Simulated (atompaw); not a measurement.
# Logarithmic derivatives: Pa (Z = 91), PAW (atompaw)

```
Element                 : protactinium (Pa)
Generator               : atompaw 4.2.0.5
Type                    : PAW
Functional              : LDA (PW92)
Relativity              : scalar-relativistic
Frozen core             : [Xe] 4f14 5d10
Valence charge          : 13
Reference configuration : 5f2 6s2 6p6 6d1 7s1.75 7p0 (charge +0.25)
Partial waves           : 6s (bound): rc 2.05 bohr; 7s (bound): rc 2.20 bohr; 6p (bound): rc 2.35 bohr; 7p (bound, empty): rc 3.00 bohr; 6d (bound): rc 3.00 bohr; 6d channel at 3.55 Ry: rc 1.05 bohr; 5f (bound): rc 1.20 bohr; 5f channel at 3.1 Ry: rc 3.00 bohr
Local potential         : bessel scheme, radius 2.75 bohr
Core correction         : smooth core density matched at 1.55 bohr
Augmentation charge     : sinc compensation charge, radius 2.80 bohr; PAW radius 3.00 bohr; waves and projectors: custom rrkj vanderbiltortho
```

The phase is arctan(r·u′/u) with u = r·R(r), unwrapped; energies in Ry, scanned from -5 to 5 Ry. A pole is an energy at which the radial function vanishes at the test radius. The pseudo phase is shifted by a multiple of π to meet the all-electron one at the reference energy, and phase errors are pseudo minus all-electron; the curves can meet again beyond the range given. Levels narrower than the energy grid can be missing from the lists of poles.

| channel | radius (bohr) | reference energy (Ry) | poles, all-electron | poles, pseudo | unbroken range about the reference energy with phases within 0.05 rad | phase error 1 Ry above the reference energy (rad) |
| --- | --- | --- | --- | --- | --- | --- |
| s | 3.01 | -0.41 | -3.41, 2.52 | -3.41, 2.48 | below 4.8 | -0.001 |
| p | 3.01 | -0.16 | -1.49, 4.31 | -1.48, 4.56 | the whole range | +0.006 |
| d | 3.01 | -0.28 | 0.83 | 0.83, 3.70 | below 3.6 | -0.001 |
| f | 3.01 | -0.29 | -0.14, 3.92 | -0.14, 3.92 | below 1.4 | -0.015 |

Phases in the p channel:

| E (Ry) | all-electron | pseudo |
| --- | --- | --- |
| -5.00 | 1.402 | 1.402 |
| -4.76 | 1.396 | 1.397 |
| -4.52 | 1.389 | 1.390 |
| -4.28 | 1.382 | 1.382 |
| -4.04 | 1.373 | 1.373 |
| -3.80 | 1.362 | 1.363 |
| -3.56 | 1.350 | 1.350 |
| -3.32 | 1.334 | 1.334 |
| -3.08 | 1.313 | 1.313 |
| -2.84 | 1.283 | 1.284 |
| -2.60 | 1.235 | 1.236 |
| -2.36 | 1.142 | 1.143 |
| -2.12 | 0.856 | 0.857 |
| -1.88 | -0.721 | -0.721 |
| -1.64 | -1.453 | -1.453 |
| -1.40 | -1.610 | -1.610 |
| -1.16 | -1.683 | -1.683 |
| -0.92 | -1.732 | -1.732 |
| -0.68 | -1.773 | -1.773 |
| -0.44 | -1.814 | -1.814 |
| -0.20 | -1.860 | -1.860 |
| 0.04 | -1.917 | -1.917 |
| 0.28 | -1.993 | -1.992 |
| 0.52 | -2.105 | -2.104 |
| 0.76 | -2.291 | -2.286 |
| 1.00 | -2.625 | -2.611 |
| 1.24 | -3.186 | -3.155 |
| 1.48 | -3.760 | -3.727 |
| 1.72 | -4.111 | -4.085 |
| 1.96 | -4.303 | -4.283 |
| 2.20 | -4.418 | -4.401 |
| 2.44 | -4.493 | -4.478 |
| 2.68 | -4.546 | -4.532 |
| 2.92 | -4.586 | -4.573 |
| 3.16 | -4.617 | -4.604 |
| 3.40 | -4.643 | -4.630 |
| 3.64 | -4.664 | -4.651 |
| 3.88 | -4.683 | -4.670 |
| 4.12 | -4.700 | -4.686 |
| 4.36 | -4.716 | -4.701 |
| 4.60 | -4.730 | -4.715 |
| 4.84 | -4.744 | -4.728 |

Time and hardware: the atompaw run behind this took 11 s of wall time on one thread (processor not recorded).
